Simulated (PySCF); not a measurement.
The numbers below are computed, except where a source is named.
**Ge3H7O2**

Ge3H7O2 is a small molecule (built as: Ge site whose three back bonds go to GeH3, OGeH3, OH), neutral, doublet. The structure, one conformer, was relaxed in the gas phase by PBE0-D3(BJ)/def2-SVP. No frequency run checks that it is a minimum.

SMILES: [OH][Ge]([GeH3])[O][GeH3]

Coordinates in Å:
```
Ge1     0.406    0.706    1.053
Ge2     1.197   -1.654    0.955
O3     -0.829    0.970   -0.216
Ge4    -0.713    1.064   -1.991
O5     -0.600    0.804    2.525
H6      1.997   -1.965    2.231
H7      2.112   -1.813   -0.274
H8     -0.003   -2.613    0.830
H9     -0.719   -0.368   -2.561
H10    -1.945    1.852   -2.462
H11     0.591    1.787   -2.385
H12    -1.455    1.203    2.313
```

EPR values by unrestricted B3LYP, IGLO-III on O, def2-TZVP-core on Ge, pcH-1 on H (-core: s and p functions uncontracted, three tight s functions added).

Problem. Predict g and the largest hyperfine couplings. Where does the spin sit?

Solution. g = 1.9932, 2.0041, 2.0069. The spin sits on Ge1 (59 %, bonded to 1 Ge + 2 O) by Mulliken populations.
| atom | isotope | isotropic (MHz) | dipolar, principal values (MHz) |
| --- | --- | --- | --- |
| Ge1 | 73Ge | -252.0 | -43.9, 20.8, 23.0 |
| Ge2 | 73Ge | -101.7 | -23.6, 11.3, 12.3 |
| H8 | 1H | 67.2 | -3.3, 0.8, 2.6 |
| O5 | 17O | -19.4 | -35.1, 17.1, 18.0 |
| O3 | 17O | -20.3 | -30.6, 14.4, 16.2 |
| H12 | 1H | -6.8 | -8.5, -2.9, 11.4 |

Problem. How do the isotropic couplings move with BHandHLYP?

Solution. Ge1 -252.0 to -267.3 MHz, Ge2 -101.7 to -100.0 MHz, H8 67.2 to 66.8 MHz, O5 -19.4 to -24.0 MHz.

Hyperfine couplings lack scalar relativity, which matters from Cu on.

The 2 runs behind this took 26 min in all, one thread each of Arm Neoverse V2 on a shared host, launched as `OMP_NUM_THREADS=1 python cluster_run.py task.json out`.
